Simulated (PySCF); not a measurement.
Ga(Cl)2(OH)(NH3) (Cl2GaH4NO), SMILES N.[Ga]([Cl])([Cl])[OH] (of its parts, which are bonded in the computed structure), neutral, multiplicity 1.

Geometry: B3LYP-D3(BJ)/def2-SVP. The structure was generated by enumeration; whether it is a known compound was not checked. One conformer was computed; it need not be the lowest.

Two levels are set side by side: TDDFT-PBE/def2-SVPD (PySCF) and TDDFT-M06-2X/def2-SVPD (PySCF). Vertical, same geometry. The lowest singlet is HOMO→LUMO 99 % with PBE and HOMO→LUMO 54 %, HOMO→LUMO+1 14 % with the other functional; states are paired by order. Differences are taken from unrounded values.

```json
[
 {"quantity": "lowest singlet excitation (eV)", "TDDFT-M06-2X": "6.84"},
 {"quantity": "lowest triplet excitation (TDA) (eV)", "TDDFT-M06-2X": "6.56"},
 {"quantity": "first bright state (f over 0.05) (eV)", "TDDFT-M06-2X": "7.17"},
 {"quantity": "its oscillator strength", "TDDFT-M06-2X": "0.09"}
]
```

### Question
What does TDDFT-PBE give, and how far is it from TDDFT-M06-2X? (The exact figures need the calculation; the answer reports its results.)

### Answer

| quantity | TDDFT-PBE | TDDFT-PBE minus TDDFT-M06-2X |
|---|---|---|
| lowest singlet excitation (eV) | 5.22 | -1.63 |
| lowest triplet excitation (TDA) (eV) | 5.04 | -1.53 |
| first bright state (f over 0.05) (eV) | 5.86 | -1.31 |
| its oscillator strength | 0.06 | -0.03 |

A lower first singlet is the usual sign of a functional without exact exchange. Differences between two approximate levels are no errors against the true value.

Rough cost on one machine, each run with all the roots and properties that it gave: TDDFT-M06-2X against TDDFT-PBE about 30 times.
